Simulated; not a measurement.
The structure below was handed to an optimiser as a first guess. Be2H4, start arrangement: trans-bent.

```xyz
6

Be     0.0000     0.0000    -0.9600
Be     0.0000     0.0000     0.9600
H     -0.6985     0.9652    -1.4045
H     -0.6985    -0.9652    -1.4045
H      0.6985     0.9652     1.4045
H      0.6985    -0.9652     1.4045
```
Charge 0, spin multiplicity 1.

Level of theory: PBE-D3(BJ)/def2-TZVP, restricted as run.

After 14 energy evaluations the energy has fallen by 89.6 kcal/mol and it ends as separated BeH2 + BeH2 (closest contact H3···H5 4.2 Å). Against the start: No longer counted as bonds: Be1–Be2 (1.92 → 4.22 Å). The end point (D2h): saddle of order 2, 149i, 70i cm⁻¹. The lowest imaginary mode moves mainly H4, H3, H6, H5.
Pushed off the saddle, the structure relaxes by a further 37.6 kcal/mol and now the atoms rearrange to a network that is planar, 6 bonds (2 Be with 3 neighbours, 2 H with 2 neighbours). Newly counted as bonds: Be1–H6 (4.41 → 1.49 Å), Be2–H3 (4.41 → 1.49 Å). The end point (D2h): minimum.

Final geometry:
```xyz
6

Be    -0.2799    -0.4966    -0.8315
Be     0.2799     0.4966     0.8315
H     -0.1718     0.9516    -0.5105
H     -0.6521    -1.1568    -1.9371
H      0.6521     1.1568     1.9371
H      0.1718    -0.9516     0.5105
```

Bonds are judged by distance (1.2 times the sum of covalent radii, 1.32 for bridging hydrogen, 1.5 where pieces are held stiffly; atoms across a flat four-ring of two O, N, S or halogen bridges, and doubly bridged s-block atoms, are not joined).
